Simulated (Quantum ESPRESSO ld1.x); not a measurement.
Question: These are the eigenvalues of the occupied orbitals of an atom or ion with whole-number occupations (hartree). Method: Dirac Kohn-Sham, revPBE, spin-unpolarised, spherical densities, point nucleus; computed with ld1.x of Quantum ESPRESSO 7.5.

1s1/2: -5654.53
2s1/2: -1105.05
2p1/2: -1068.26
2p3/2: -816.677
3s1/2: -288.919
3p1/2: -272.415
3p3/2: -212.738
3d3/2: -188.249
3d5/2: -177.098
4s1/2: -78.6575
4p1/2: -71.0250
4p3/2: -54.6102
4d3/2: -43.0150
4d5/2: -40.1640
4f5/2: -24.8865
4f7/2: -24.0807
5s1/2: -18.8484
5p1/2: -15.6608
5p3/2: -11.3050
5d3/2: -6.75583
5d5/2: -6.12054
6s1/2: -3.19547
6p1/2: -2.22861
6p3/2: -1.54405
5f5/2: -1.07669
5f7/2: -0.97904
7s1/2: -0.66456

Which element is it, and in what charge state? The configuration may be excited. Open shells, if any, fill j = l - 1/2 first.

Answer: Z = 103, lawrencium, charge +2: Lr2+ in [Rn] 5f14 7s1. The list shows which subshells hold electrons but not how many an open one holds; the 1s level, -5654.5 hartree, gives Z - s = 106.3 by -(Z - s)^2/2, which with screening and relativity narrows Z to a few neighbours, and the depths of the outer levels then fix element, charge and occupations together.

Cost: the run behind this took 2.1 s on one thread (processor not recorded).
